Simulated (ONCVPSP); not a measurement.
**PBE ONCV dataset for Nb, fully relativistic all-electron reference.**

The input file (ONCVPSP 4.0.1):

```
# ATOM AND REFERENCE CONFIGURATION
# atsym  z   nc   nv     iexc    psfile
  Nb 41.00    8    2        4      upf
#
#   n    l    f
    1    0    2.00
    2    0    2.00
    2    1    6.00
    3    0    2.00
    3    1    6.00
    3    2   10.00
    4    0    2.00
    4    1    6.00
    4    2    4.00
    5    0    1.00
#
# PSEUDOPOTENTIAL AND OPTIMIZATION
# lmax
    3
#
#   l,   rc,      ep,       ncon, nbas, qcut
    0    3.25    0.00    3    6    2.10
    1    3.10    0.20    3    6    2.20
    2    2.85    0.00    4    9    6.20
    3    3.15    0.09    5   10    3.30
#
# LOCAL POTENTIAL
# lloc, lpopt,  rc(5),   dvloc0
    4    5    2.50    4.00
#
# VANDERBILT-KLEINMAN-BYLANDER PROJECTORs
# l, nproj, debl
    0    3    1.40
    1    2    3.00
    2    2    1.20
    3    2    2.60
#
# MODEL CORE CHARGE
# icmod, fcfact, rcfact
    3    2.00    1.15
#
# LOG DERIVATIVE ANALYSIS
# epsh1, epsh2, depsh
   -2.00    5.00    0.02
#
# OUTPUT GRID
# rlmax, drl
    6.00    0.01
#
# TEST CONFIGURATIONS
# ncnf
    4
# nvcnf
#   n    l    f
    2
    4    2    4.00
    5    0    0.00
#
    2
    4    2    3.00
    5    0    0.00
#
    2
    4    2    2.00
    5    0    0.00
#
    2
    4    2    5.00
    5    0    0.00
#
```

Command:

```bash
oncvpspr.x < Nb.dat > Nb.out
```

The program printed (shortened: citation, most of the input echo, consistency checks and plot data are left out):

```
ONCVPSP  (Optimized Norm-Conservinng Vanderbilt PSeudopotential)
relativistic version 4.0.1

#   n    l    f        energy (Ha)
    1    0    2.00    -6.9088394D+02
    2    0    2.00    -9.6618499D+01
    2    1    6.00    -8.5145714D+01    -8.8665580D+01
    3    0    2.00    -1.6121726D+01
    3    1    6.00    -1.2557544D+01    -1.3127637D+01
    3    2   10.00    -7.1660361D+00    -7.2721584D+00
    4    0    2.00    -2.1449245D+00
    4    1    6.00    -1.2436971D+00    -1.3207264D+00
    4    2    4.00    -1.0951476D-01    -1.1520257D-01
    5    0    1.00    -1.4633319D-01

Reference configufation results
  iterations    23
  all-electron total energy (Ha)   -3.82011076D+03

Begin loop to  construct optimized pseudo wave functions
and semi-local pseudopoentials for all angular momenta

   Wellstate for l =  0  n =  7 kap= -1
     eigenvalue =   1.2537
     asymptotic potential =   1.7537
     half-point radius =  5.7353

   Wellstate for l =  0  n =  8 kap= -1
     eigenvalue =   2.6537
     asymptotic potential =   3.1537
     half-point radius =  5.3202

Calculating optimized projector #   1

 for l=   0

    Fraction of norm inside rc  0.414913
    Optimizing pswf for qcut=   2.09 a_B^-1,  ecut=   2.19 Ha
    Residual kinetic energy error=  5.00D-04 Ha

    Energy error per electron        Cutoff
         Ha          eV             Ha
         0.01000     0.27211        1.10
         0.00100     0.02721        1.93
         0.00010     0.00272        6.53
         0.00001     0.00027       12.09

Calculating optimized projector #   2

 for l=   0

    Fraction of norm inside rc  0.194499
    Optimizing pswf for qcut=   2.09 a_B^-1,  ecut=   2.19 Ha
    Residual kinetic energy error=  7.92D-02 Ha

    Energy error per electron        Cutoff
         Ha          eV             Ha
         0.01000     0.27211        4.13
         0.00100     0.02721       10.50
         0.00010     0.00272       14.17
         0.00001     0.00027       23.46

Calculating optimized projector #   3

 for l=   0

    Fraction of norm inside rc  0.217942
    Optimizing pswf for qcut=   2.09 a_B^-1,  ecut=   2.19 Ha
    Residual kinetic energy error=  2.86D-01 Ha

    Energy error per electron        Cutoff
         Ha          eV             Ha
         0.01000     0.27211        7.01
         0.00100     0.02721       11.91
         0.00010     0.00272       18.42
         0.00001     0.00027       39.34

WARNING wellstate: moderately localized bound state found for n= 5 l=  1
WARNING scattering state with energy  0.05000000
WARNING will be used for the first projector

   Wellstate for l =  1  n =  5 kap= -2
     eigenvalue =   0.0500
     asymptotic potential =   0.5500
     half-point radius =  5.5770

   Wellstate for l =  1  n =  8 kap= -2
     eigenvalue =   3.0500
     asymptotic potential =   3.5500
     half-point radius =  5.1896

Calculating optimized projector #   1

 for l=   1

    Fraction of norm inside rc  0.304400
    Optimizing pswf for qcut=   2.20 a_B^-1,  ecut=   2.41 Ha
    Residual kinetic energy error=  2.41D-04 Ha

    Energy error per electron        Cutoff
         Ha          eV             Ha
         0.01000     0.27211        0.93
         0.00100     0.02721        1.96
         0.00010     0.00272        3.01
         0.00001     0.00027        8.84

Calculating optimized projector #   2

 for l=   1

    Fraction of norm inside rc  0.199881
    Optimizing pswf for qcut=   2.20 a_B^-1,  ecut=   2.41 Ha
    Residual kinetic energy error=  3.94D-01 Ha

    Energy error per electron        Cutoff
         Ha          eV             Ha
         0.01000     0.27211        8.16
         0.00100     0.02721       15.24
         0.00010     0.00272       22.85
         0.00001     0.00027       42.34

   Wellstate for l =  1  n =  5 kap=  1
     eigenvalue =   0.2000

   Wellstate for l =  1  n =  8 kap=  1
     eigenvalue =   3.0415

Calculating optimized projector #   1

 for l=   1

    Fraction of norm inside rc  0.320581
    Optimizing pswf for qcut=   2.20 a_B^-1,  ecut=   2.41 Ha
    Residual kinetic energy error=  3.37D-04 Ha

    Energy error per electron        Cutoff
         Ha          eV             Ha
         0.01000     0.27211        0.91
         0.00100     0.02721        2.06
         0.00010     0.00272        4.40
         0.00001     0.00027       10.30

Calculating optimized projector #   2

 for l=   1

    Fraction of norm inside rc  0.204518
    Optimizing pswf for qcut=   2.20 a_B^-1,  ecut=   2.41 Ha
    Residual kinetic energy error=  4.17D-01 Ha

    Energy error per electron        Cutoff
         Ha          eV             Ha
         0.01000     0.27211        8.22
         0.00100     0.02721       15.38
         0.00010     0.00272       23.26
         0.00001     0.00027       45.88

   Wellstate for l =  2  n =  6 kap= -3
     eigenvalue =   1.0905
     asymptotic potential =   1.5905
     half-point radius =  5.5427

Calculating optimized projector #   1

 for l=   2

    Fraction of norm inside rc  0.770015
    Optimizing pswf for qcut=   6.20 a_B^-1,  ecut=  19.20 Ha
    Residual kinetic energy error=  1.31D-08 Ha

    Energy error per electron        Cutoff
         Ha          eV             Ha
         0.01000     0.27211        8.93
         0.00100     0.02721       11.56
         0.00010     0.00272       13.68
         0.00001     0.00027       15.53

Calculating optimized projector #   2

 for l=   2

    Fraction of norm inside rc  0.223695
    Optimizing pswf for qcut=   6.20 a_B^-1,  ecut=  19.20 Ha
    Residual kinetic energy error=  1.79D-07 Ha

    Energy error per electron        Cutoff
         Ha          eV             Ha
         0.01000     0.27211        9.74
         0.00100     0.02721       12.64
         0.00010     0.00272       14.96
         0.00001     0.00027       16.60

   Wellstate for l =  2  n =  6 kap=  2
     eigenvalue =   1.0848

Calculating optimized projector #   1

 for l=   2

    Fraction of norm inside rc  0.779982
    Optimizing pswf for qcut=   6.20 a_B^-1,  ecut=  19.20 Ha
    Residual kinetic energy error=  1.32D-08 Ha

    Energy error per electron        Cutoff
         Ha          eV             Ha
         0.01000     0.27211        9.01
         0.00100     0.02721       11.63
         0.00010     0.00272       13.74
         0.00001     0.00027       15.57

Calculating optimized projector #   2

 for l=   2

    Fraction of norm inside rc  0.225324
    Optimizing pswf for qcut=   6.20 a_B^-1,  ecut=  19.20 Ha
    Residual kinetic energy error=  1.90D-07 Ha

    Energy error per electron        Cutoff
         Ha          eV             Ha
         0.01000     0.27211        9.80
         0.00100     0.02721       12.68
         0.00010     0.00272       15.01
         0.00001     0.00027       16.64

   Wellstate for l =  3  n =  4 kap= -4
     eigenvalue =   0.0900
     asymptotic potential =   0.5900
     half-point radius = 24.2312

   Wellstate for l =  3  n =  7 kap= -4
     eigenvalue =   2.6900
     asymptotic potential =   3.1900
     half-point radius =  5.4150

Calculating optimized projector #   1

 for l=   3

    Fraction of norm inside rc  0.001487
    Optimizing pswf for qcut=   3.30 a_B^-1,  ecut=   5.43 Ha
    Residual kinetic energy error=  2.03D-06 Ha

    Energy error per electron        Cutoff
         Ha          eV             Ha
         0.01000     0.27211        0.23
         0.00100     0.02721        0.48
         0.00010     0.00272        1.68
         0.00001     0.00027        3.97

Calculating optimized projector #   2

 for l=   3

    Fraction of norm inside rc  0.287402
    Optimizing pswf for qcut=   3.30 a_B^-1,  ecut=   5.43 Ha
    Residual kinetic energy error=  4.78D-01 Ha

    Energy error per electron        Cutoff
         Ha          eV             Ha
         0.01000     0.27211       33.53
         0.00100     0.02721       50.04
         0.00010     0.00272       54.19
         0.00001     0.00027       63.23

   Wellstate for l =  3  n =  4 kap=  3
     eigenvalue =   0.0900

   Wellstate for l =  3  n =  7 kap=  3
     eigenvalue =   2.6900

Calculating optimized projector #   1

 for l=   3

    Fraction of norm inside rc  0.001488
    Optimizing pswf for qcut=   3.30 a_B^-1,  ecut=   5.43 Ha
    Residual kinetic energy error=  2.03D-06 Ha

    Energy error per electron        Cutoff
         Ha          eV             Ha
         0.01000     0.27211        0.23
         0.00100     0.02721        0.48
         0.00010     0.00272        1.68
         0.00001     0.00027        3.97

Calculating optimized projector #   2

 for l=   3

    Fraction of norm inside rc  0.287524
    Optimizing pswf for qcut=   3.30 a_B^-1,  ecut=   5.43 Ha
    Residual kinetic energy error=  4.79D-01 Ha

    Energy error per electron        Cutoff
         Ha          eV             Ha
         0.01000     0.27211       33.57
         0.00100     0.02721       50.04
         0.00010     0.00272       54.19
         0.00001     0.00027       63.24

Construct Vanderbilt / Kleinmman-Bylander projectors

B matrix Hermiticity error, ll=  0  kap= -1
   1   2   -4.6319D-05
   1   3    6.1932D-05
   2   3    7.0974D-05

  Orthonormal projector coefficients  2.7278E+00  1.4852E+00 -4.2506E-01

B matrix Hermiticity error, ll=  1  kap= -2
   1   2    7.3650D-05

  Orthonormal projector coefficients  8.9655E+00  7.6369E-01

B matrix Hermiticity error, ll=  1  kap=  1
   1   2    7.3202D-05

  Orthonormal projector coefficients -7.4488E+00  9.4188E-01

B matrix Hermiticity error, ll=  2  kap= -3
   1   2   -6.2113D-05

  Orthonormal projector coefficients -5.1626E+00 -1.7730E+00

B matrix Hermiticity error, ll=  2  kap=  2
   1   2   -6.3086D-05

  Orthonormal projector coefficients -5.1955E+00 -1.7894E+00

B matrix Hermiticity error, ll=  3  kap= -4
   1   2   -1.5830D-06

  Orthonormal projector coefficients -4.6322E+00 -1.1051E+00

B matrix Hermiticity error, ll=  3  kap=  3
   1   2   -1.5845D-06

  Orthonormal projector coefficients -4.6354E+00 -1.1059E+00

 Orthonormal scalar projector coefficients, l =  1
  3.7244E+00  6.6555E-01 -7.3696E-02  8.8762E-04

 Orthonormal spin-orbit projector coefficients, l =  1
  1.0811E+01 -5.9560E-02  5.3347E-02  1.8880E-02

 Orthonormal scalar projector coefficients, l =  2
 -5.1758E+00 -1.7796E+00 -4.9805E-06 -7.7485E-08

 Orthonormal spin-orbit projector coefficients, l =  2
  1.5972E-02  4.4629E-03 -6.6338E-04 -3.3408E-05

 Orthonormal scalar projector coefficients, l =  3
 -4.6336E+00 -1.1055E+00 -3.2237E-08 -2.5174E-09

 Orthonormal spin-orbit projector coefficients, l =  3
  1.0796E-03  9.9720E-05 -3.7055E-05 -1.1578E-05

Model core correction analysis
  based on d2Exc/dn_idn_j

d2excae - all-electron derivatives

   -1.516665D-02   -1.034065D-02
   -1.033863D-02   -2.263307D-02

d2excps - pseudofunction derivatives with no core correction

   -3.278934D-02   -1.491777D-02
   -1.491201D-02   -2.860231D-02

rms 2nd derivative error    9.849581E-03

rmatch, rhocmatch    1.9264    0.5276

Teter function model core charge with specified parameters

d2excps - pseudofunction derivatives with core correction

   -2.891428D-02   -1.459836D-02
   -1.459300D-02   -2.852919D-02

rms 2nd derivative error    8.062096E-03

Pseudoatom total energy   -4.844666

Diagnostic tests using Vanderbilt-Kleinman-Bylander pseudopotentials
  relativistic with J = L +/- 1/2 projectors

   l  kap   rcore       rmatch      e in        delta e    norm test   slope test

   0  -1   3.2611282   3.3601431  -0.1463332   0.0000121   1.0000402   1.0004800
   0  -1   3.2611282   3.3601431   1.2536668   0.0000781   1.0000459   1.0000459
   0  -1   3.2611282   3.3601431   2.6536668   0.0001403   1.0002170   1.0002170

   1  -2   3.1087373   3.2031253   0.0500000  -0.0000068   1.0000744   1.0000744
   1   1   3.1087373   3.2031253   0.0415478   0.0000003   0.9996889   0.9996889
   1  -2   3.1087373   3.2031253   3.0500000   0.0002017   1.0002768   1.0002768
   1   1   3.1087373   3.2031253   3.0358533   0.0002140   1.0007560   1.0007560

   2  -3   2.8589878   2.9457928  -0.1095148  -0.0000005   1.0000446   1.0000516
   2   2   2.8589878   2.9457928  -0.1152026   0.0000002   1.0000481   1.0000449
   2  -3   2.8589878   2.9457928   1.0904852   0.0000089   1.0000618   1.0000618
   2   2   2.8589878   2.9457928   1.0875864   0.0000093   1.0000616   1.0000616

   3  -4   3.1650310   3.2611282   0.0900000   0.0000014   0.9999982   0.9999982
   3   3   3.1650310   3.2611282   0.0899997   0.0000021   0.9999987   0.9999987
   3  -4   3.1650310   3.2611282   2.6900000   0.0000051   0.9999508   0.9999508
   3   3   3.1650310   3.2611282   2.6896470   0.0000051   0.9999509   0.9999509

Diagnostic tests using Vanderbilt-Kleinman-Bylander pseudopotentials
  relativistic with scalar and spin-orbit non-local projectors

   l  kap   rcore       rmatch      e in        delta e    norm test   slope test

   0  -1   3.2611282   3.3601431  -0.1463332   0.0000121   1.0000402   1.0004800
   0  -1   3.2611282   3.3601431   1.2536668   0.0000781   1.0000459   1.0000459
   0  -1   3.2611282   3.3601431   2.6536668   0.0001403   1.0002170   1.0002170

   1  -2   3.1087373   3.2031253   0.0500000  -0.0002980   1.0000009   1.0000009
   1   1   3.1087373   3.2031253   0.0415478  -0.0002876   0.9995977   0.9995977
   1  -2   3.1087373   3.2031253   3.0500000  -0.0000352   1.0002880   1.0002880
   1   1   3.1087373   3.2031253   3.0358533  -0.0000269   1.0008043   1.0008043

   2  -3   2.8589878   2.9457928  -0.1095148  -0.0000002   1.0000446   1.0000532
   2   2   2.8589878   2.9457928  -0.1152026   0.0000005   1.0000481   1.0000464
   2  -3   2.8589878   2.9457928   1.0904852   0.0000091   1.0000616   1.0000616
   2   2   2.8589878   2.9457928   1.0875864   0.0000095   1.0000613   1.0000613

   3  -4   3.1650310   3.2611282   0.0900000   0.0000014   0.9999982   0.9999982
   3   3   3.1650310   3.2611282   0.0899997   0.0000021   0.9999987   0.9999987
   3  -4   3.1650310   3.2611282   2.6900000   0.0000051   0.9999508   0.9999508
   3   3   3.1650310   3.2611282   2.6896470   0.0000051   0.9999509   0.9999509

Ghost test for J = L + 1/2

 Testing for bound ghosts
   n   l    E NL Schr. Eq   E Basis Diag.   E Cutoff

   1   0       -0.146321       -0.145386     17.57

   2   1       -0.039913       -0.027461     15.76

   3   2       -0.109515       -0.109007     54.26

 Testing for highly-localized positive-energy ghosts
       l    <radius>/rc     E Basis Diag.   E Cutoff

       0        0.991727        5.707014     17.57  WARNING - GHOST(+)

       1        0.652002        9.506126     15.76  WARNING - GHOST(+)

       1        0.669329       20.268886     15.76  WARNING - GHOST(+)

Ghost test for J = L - 1/2

 Testing for bound ghosts
   n   l    E NL Schr. Eq   E Basis Diag.   E Cutoff

   1   0       -0.146321       -0.145386     17.57

   2   1       -0.043089       -0.031867     15.76

   3   2       -0.115202       -0.114754     54.26

 Testing for highly-localized positive-energy ghosts
       l    <radius>/rc     E Basis Diag.   E Cutoff

       0        0.991727        5.707014     17.57  WARNING - GHOST(+)

       1        0.836630       10.356872     15.76  WARNING - GHOST(+)

Test configuration 0

   n   l kap    f        eae           eps        diff
   1   0  -1  2.0000 -690.88394294
   2   0  -1  2.0000  -96.61849866
   2   1  -2  4.0000  -85.14571442
   2   1   1  2.0000  -88.66558042
   3   0  -1  2.0000  -16.12172574
   3   1  -2  4.0000  -12.55754430
   3   1   1  2.0000  -13.12763657
   3   2  -3  6.0000   -7.16603606
   3   2   2  4.0000   -7.27215836
   4   0  -1  2.0000   -2.14492452
   4   1  -2  4.0000   -1.24369706
   4   1   1  2.0000   -1.32072639
   4   2  -3  2.4000   -0.10951476   -0.10951523   -4.73E-07
   4   2   2  1.6000   -0.11520257   -0.11520239    1.76E-07
   5   0  -1  1.0000   -0.14633319   -0.14632110    1.21E-05

    Total energies and differences
      AE_ref= -3.82011076E+03  AE_tst= -3.82011076E+03  dif=  0.00E+00
      PS_ref= -4.84466567E+00  PS_tst= -4.84466567E+00  dif= -5.44E-13
      PSP excitation error=  5.44E-13

Test configuration 1

   n   l kap    f        eae           eps        diff
   1   0  -1  2.0000 -691.12046425
   2   0  -1  2.0000  -96.85111580
   2   1  -2  4.0000  -85.37856456
   2   1   1  2.0000  -88.89850389
   3   0  -1  2.0000  -16.35518874
   3   1  -2  4.0000  -12.79098647
   3   1   1  2.0000  -13.36107176
   3   2  -3  6.0000   -7.39918692
   3   2   2  4.0000   -7.50530340
   4   0  -1  2.0000   -2.38060114
   4   1  -2  4.0000   -1.48079170
   4   1   1  2.0000   -1.55755370
   4   2  -3  2.4000   -0.33964549   -0.33818836    1.46E-03
   4   2   2  1.6000   -0.34577964   -0.34435540    1.42E-03
   5   0  -1  0.0000   -0.34617653   -0.34617653    0.00E+00

    Total energies and differences
      AE_ref= -3.82011076E+03  AE_tst= -3.81986681E+03  dif=  2.44E-01
      PS_ref= -4.84466567E+00  PS_tst= -4.60153356E+00  dif=  2.43E-01
      PSP excitation error=  8.17E-04

Test configuration 2

   n   l kap    f        eae           eps        diff
   1   0  -1  2.0000 -691.53515286
   2   0  -1  2.0000  -97.27042745
   2   1  -2  4.0000  -85.79755177
   2   1   1  2.0000  -89.31740159
   3   0  -1  2.0000  -16.77238617
   3   1  -2  4.0000  -13.20815754
   3   1   1  2.0000  -13.77830433
   3   2  -3  6.0000   -7.81679101
   3   2   2  4.0000   -7.92293199
   4   0  -1  2.0000   -2.78789465
   4   1  -2  4.0000   -1.88084585
   4   1   1  2.0000   -1.95909133
   4   2  -3  1.8000   -0.69888925   -0.69821055    6.79E-04
   4   2   2  1.2000   -0.70623095   -0.70562598    6.05E-04
   5   0  -1  0.0000   -0.62168880   -0.62168880    0.00E+00

    Total energies and differences
      AE_ref= -3.82011076E+03  AE_tst= -3.81935088E+03  dif=  7.60E-01
      PS_ref= -4.84466567E+00  PS_tst= -4.08682682E+00  dif=  7.58E-01
      PSP excitation error=  2.04E-03

Test configuration 3

psatom_r: WARNING lschvkbb convergence error n,l,kap,iter=   3   2  -3

ea(ii),et,emin,emax -1.200633E-01 -1.320696E-01 -1.320696E-01 -1.320696E-01

psatom_r: WARNING lschvkbb convergence error n,l,kap,iter=   3   2  -3

ea(ii),et,emin,emax -1.200633E-01 -1.080570E-01 -1.080570E-01 -1.080570E-01

psatom_r: WARNING lschvkbb convergence error n,l,kap,iter=   1   0  -1

ea(ii),et,emin,emax -1.640037E-01 -1.476034E-01 -1.476034E-01 -1.476034E-01
run_config_r: WARNING for fully non-local PS atom,
 WARNING no output for configuration 4

Test configuration 4

   n   l kap    f        eae           eps        diff
   1   0  -1  2.0000 -690.82001997
   2   0  -1  2.0000  -96.54907313
   2   1  -2  4.0000  -85.07666444
   2   1   1  2.0000  -88.59664095
   3   0  -1  2.0000  -16.05294532
   3   1  -2  4.0000  -12.48872937
   3   1   1  2.0000  -13.05882668
   3   2  -3  6.0000   -7.09683739
   3   2   2  4.0000   -7.20295739
   4   0  -1  2.0000   -2.07890159
   4   1  -2  4.0000   -1.18155755
   4   1   1  2.0000   -1.25780207
   4   2  -3  3.0000   -0.06830723   -0.06796871    3.39E-04
   4   2   2  2.0000   -0.07332661   -0.07298612    3.40E-04
   5   0  -1  0.0000   -0.12741391   -0.12741391    0.00E+00

    Total energies and differences
      AE_ref= -3.82011076E+03  AE_tst= -3.82006411E+03  dif=  4.67E-02
      PS_ref= -4.84466567E+00  PS_tst= -4.79786609E+00  dif=  4.68E-02
      PSP excitation error= -1.46E-04
```

The run took about 6.2 s on one core of a shared server CPU.
